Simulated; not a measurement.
M tetrapyrazinoporphyrazine with several metals: PBE0-D4/def2-SVP single points on relaxed structures, gas phase. HOMO and LUMO are taken over both spins. Binding counts from free atoms in the multiplicity of their measured ground term, without zero-point energy. Singlets are spin-restricted. Names give formal oxidation states. The structures are stationary points that may keep the symmetry of their start. Remarks come from the PBE and PBE0 runs and from stability tests at other levels; not every state was tested.

(1) Estimate the order by gap (eV), lowest first.
A. Co tetrapyrazinoporphyrazine (C24H8CoN16) (doublet)
B. Cr tetrapyrazinoporphyrazine (C24H8CrN16) (quintet)

(1) B (2.36), A (2.62).

In full:

```
                                  species  atoms    state            geometry  HOMO (eV)  LUMO (eV)  gap (eV)  binding per atom (eV)  point group (within 0.1 Å)                        remarks
Cr tetrapyrazinoporphyrazine (C24H8CrN16)     49  quintet  r2SCAN-D4/def2-SVP      -6.18      -3.82      2.36                   5.80                           –                              –
Co tetrapyrazinoporphyrazine (C24H8CoN16)     49  doublet     PBE-D4/def2-SVP      -6.23      -3.61      2.62                   5.80                         D4h                              –
Ni tetrapyrazinoporphyrazine (C24H8N16Ni)     49  singlet  r2SCAN-D4/def2-SVP      -6.25      -3.60      2.65                   5.80                         D4h  restricted SCF unstable in HF
```

The gap (eV) runs from 2.36 (Cr tetrapyrazinoporphyrazine) to 2.65 (Ni tetrapyrazinoporphyrazine).

Timing: 9 of the runs behind this (inputs of 49 atoms) needed 11 to 80 s of wall time each (median 18 s), on one NVIDIA H100 GPU, with 2 to 4 threads of AMD EPYC 7R13. For example: PBE0-D4/def2-SVP single point (4 runs), 11 to 13 s each; r2SCAN-D4/def2-SVP relaxation (2 runs), 58 to 80 s each. The times give a sense of scale, and aren't a controlled comparison. The hosts and some GPUs were shared, and the program was a development build.
